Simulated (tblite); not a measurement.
Method: GFN2-xTB as coded in tblite; computed harmonic values from a numerical Hessian at the method's own geometry, unscaled. Errors from tens to a few hundred cm⁻¹ against measured bands are possible. Modes of hydrogen on phosphorus and silicon can be 10 to 20 % off. One conformer each. Open shells enter through the occupations alone, without spin polarisation, and single modes of such species can be off by tens of per cent. Thermal functions are those of the rigid rotor and harmonic oscillator, without mixing of conformers.

Question: Order these by their heat capacity Cp at 298.15 K, highest first (cal/(mol K)).
A. `CN(C)[P-]CP`
B. `C#CP(c1ccc(cc1)F)P`
C. `[H]/N=C\C1=CC(=C)[C]=C1` [radical]
D. `C[P@@](=O)(CO)c1ccoc1`
E. `[C@H](C)(CS(Cl)(=O)=O)[SiH3]`
F. `FC[C@H]1CCC[SiH2]C1`
G. `C=C(C)[SiH2][C@H](F)CC`

Answer: B (45.6), G (42.9), D (42.0), E (41.3), F (37.3), A (34.0), C (29.4).

| SMILES | atoms | mass (u) | symmetry number | modes under 300 cm⁻¹ | ZPE (kcal/mol) | S translation (cal/(mol K)) | S rotation | S vibration | S spin | S | Cp |
| --- | --- | --- | --- | --- | --- | --- | --- | --- | --- | --- | --- |
| C#CP(P)c1ccc(F)cc1 | 18 | 184.00 | 1 | 9 | 73.4 | 41.6 | 31.3 | 37.1 | 0.0 | 110.0 | 45.6 |
| C=C(C)[SiH2][C@H](F)CC | 21 | 132.08 | 1 | 9 | 106.9 | 40.6 | 29.4 | 36.3 | 0.0 | 106.2 | 42.9 |
| C[P@@](=O)(CO)c1ccoc1 | 19 | 160.03 | 1 | 9 | 88.5 | 41.1 | 30.0 | 33.9 | 0.0 | 105.1 | 42.0 |
| C[C@H]([SiH3])CS(=O)(=O)Cl | 17 | 171.98 | 1 | 9 | 73.7 | 41.4 | 30.0 | 31.7 | 0.0 | 103.0 | 41.3 |
| FC[C@H]1CCC[SiH2]C1 | 21 | 132.08 | 1 | 5 | 110.1 | 40.6 | 29.1 | 22.9 | 0.0 | 92.5 | 37.3 |
| CN(C)[P-]CP | 16 | 122.03 | 1 | 7 | 77.6 | 40.3 | 28.4 | 26.2 | 0.0 | 95.0 | 34.0 |
| [H]/N=C\C1=CC(=C)[C]=C1 | 14 | 104.05 | 1 | 4 | 65.0 | 39.9 | 28.0 | 17.4 | 1.4 | 86.6 | 29.4 |

Entropies and Cp are for 298.15 K and 1 bar.

Timing: 6 of the runs behind this (GFN2-xTB harmonic vibrations; inputs of 14 to 21 atoms) needed 0.62 to 1.7 s of wall time each (median 0.67 s), on one thread of various AMD EPYC, Arm Neoverse and Intel Xeon processors. The hosts were shared with other jobs.
